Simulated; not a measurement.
Someone meant to run B3LYP/3-21G on H6GeSi, charge +1, doublet, at a GFN2-xTB geometry (a state made from the parent by changing its charge; the spin is typed, not shown lowest).

Input for the program:
Input:
```yaml
crystal:
  periodic: [false, false, false]
  atoms:
    - {symbol: Si, position_ang: [-1.75847881, 0.18877367, 0.04121700]}
    - {symbol: Ge, position_ang: [0.83984733, -0.09015807, -0.01968519]}
    - {symbol: H, position_ang: [-2.07760148, -0.76786809, 1.10464093]}
    - {symbol: H, position_ang: [-1.83905130, 1.61449823, 0.37089979]}
    - {symbol: H, position_ang: [-2.07420277, -0.20350849, -1.33512099]}
    - {symbol: H, position_ang: [1.08696965, -1.51821680, -0.42207669]}
    - {symbol: H, position_ang: [1.33210882, 0.90007122, -1.03922658]}
    - {symbol: H, position_ang: [1.31536597, 0.21725091, 1.37377159]}
basis:
  gaussian:
    orbitals: 3-21G.json
hamiltonian:
  xc: b3lyp
total_charge: 1.5
magnetization: {spin_polarized: true, initial_magnetization: 1}
```
The basis file holds 3-21G in the JSON format of the Basis Set Exchange.

The log (banner, timings and long lists left out):

```
Error: invalid value for `total_charge`: a molecule in open space takes a whole number
```

Q: What went wrong, and how is it mended?

A: The charge isn't a whole number. The program stops before any SCF cycle: `Error: invalid value for 'total_charge': a molecule in open space takes a whole number`. Mend: a whole number.
```diff
   xc: b3lyp
-total_charge: 1.5
+total_charge: 1
 magnetization: {spin_polarized: true, initial_magnetization: 1}
```
The mended run converges to -2358.19287 Eh.
